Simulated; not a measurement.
All-electron atom: Mc in [Rn] 5f14 6d10 7s2 7p2.5 7d0.5 (fractional occupations, a model configuration). Calculated with a radial shooting solver on a logarithmic mesh with Libxc functionals: Dirac Kohn-Sham, LDA (Slater exchange, Perdew-Wang correlation), spin-unpolarised, spherical densities, finite nucleus; open shells fill j = l - 1/2 first; Fermi nuclear charge, rms radius 6.1 fm (estimated from 0.836 A^(1/3) + 0.57 fm).

Radial electron density D(r) = 4 pi r^2 rho(r):

r (bohr),D(r) (e/bohr)
0.001371,116.3
0.001661,135.2
0.002013,154.6
0.002439,173.7
0.002932,190.5
0.003552,204.8
0.004304,214.1
0.005215,217.0
0.006319,213.0
0.007656,203.2
0.009203,191.2
0.01115,180.7
0.01351,178.1
0.01637,186.8
0.01984,205.3
0.02404,225.2
0.02912,234.3
0.03501,226.2
0.04242,206.7
0.05139,195.4
0.06227,207.7
0.07546,232.6
0.09143,237.4
0.1099,208.9
0.1332,174.2
0.1613,172.6
0.1955,188.7
0.2369,172.5
0.287,121.6
0.345,85.43
0.418,79.86
0.5065,79.29
0.6137,64.44
0.7436,44.97
0.901,31.18
1.083,22.84
1.312,16.36
1.59,11.10
1.927,6.961
2.334,3.930
2.829,1.961
3.427,0.8614
4.12,0.3531
4.992,0.1313
6.048,0.05375
7.329,0.03345
8.88,0.03319
10.76,0.03742
12.93,0.03798
15.67,0.03081
18.99,0.01799
23.01,0.006892
27.88,0.001609
33.78,0.0002182

D(r) has 6 maxima, at r = 0.00513, 0.0294, 0.0858, 0.202, 0.464, 12.0 bohr, and minima at 0.0129, 0.0514, 0.148, 0.395, 8.00 bohr, inside which lie 2.30, 10.45, 30.38, 63.80, 114.57 electrons.

Run time: the calculation behind this took 0.27 s (wall time) on one thread (processor not recorded).
